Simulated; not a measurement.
The gradient vanishes at this geometry of BH3(HNMe2).

```xyz
14

B      1.3247     0.2985     0.6708
H      1.9066    -0.7139     1.0035
H      1.7715     0.7922    -0.3460
H      1.2088     1.0984     1.5769
C     -0.1974    -1.1948    -0.7511
N     -0.1874    -0.1648     0.2958
C     -1.0323     0.9796    -0.0692
H      0.2652    -0.7739    -1.6435
H      0.4006    -2.0405    -0.4173
H     -1.2168    -1.5168    -0.9790
H     -0.5651    -0.5762     1.1450
H     -0.5950     1.4564    -0.9459
H     -1.0289     1.6943     0.7515
H     -2.0542     0.6614    -0.2915
```
Charge 0, spin multiplicity 1.

Task: Is this stationary point a minimum or a saddle point for PBE0/def2-TZVP, restricted as run? Give the evidence from the Hessian.

Result: Minimum. Vibrational wavenumbers (cm⁻¹): 181, 250, 253, 340, 368, 417 (the lowest ones).
